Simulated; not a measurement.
Polarisabilities and homonuclear dispersion coefficients (atomic units). All-electron calculation, scalar-relativistic Kohn-Sham, exchange-only LDA, spin-unpolarised, spherical densities, finite nucleus; Fermi nuclear charge, rms radius of each element as measured or else 0.836 A^(1/3) + 0.57 fm. Program: a radial shooting solver on a logarithmic mesh with Libxc functionals. Response by self-consistent Sternheimer equations with the Hartree and adiabatic exchange-only LDA kernel, the relativistic mass of each level held fixed and spin-orbit coupling left out. For heavy and open-shell atoms this level of theory can miss by tens of per cent. "Uncoupled" leaves out the induced potential. Quadrupole and octupole values are given only where no p, d or f shell is open.

species,configuration,alpha1 (bohr^3),"alpha1, uncoupled",C6,recommended alpha1
Ho,[Xe] 4f11 6s2,154.0,308.9,2265,165 +/- 10
Ho+,[Xe] 4f11 6s1,63.04,108.8,510.1,-
Ho2+,[Xe] 4f11,9.200,23.79,45.25,-
Ho3+,[Xe] 4f10,5.331,10.61,28.07,-
Ho4+,[Xe] 4f9,3.981,7.265,19.62,-
Ho5+,[Kr] 4d10 4f9 5s2 5p5,3.291,5.896,14.49,-
Ho6+,[Kr] 4d10 4f9 5s2 5p4,2.752,4.858,10.79,-

Recommended values: Schwerdtfeger and Nagle, table of static dipole polarisabilities (2023 update), measured or computed.

Beside tabulated values, note that spin-unpolarised runs miss the spin-polarisation part of the exchange energy of open shells.

Cost: 7 timed runs behind this took 0.51 to 0.64 s of wall time each (median 0.54 s), on one thread (processor not recorded).
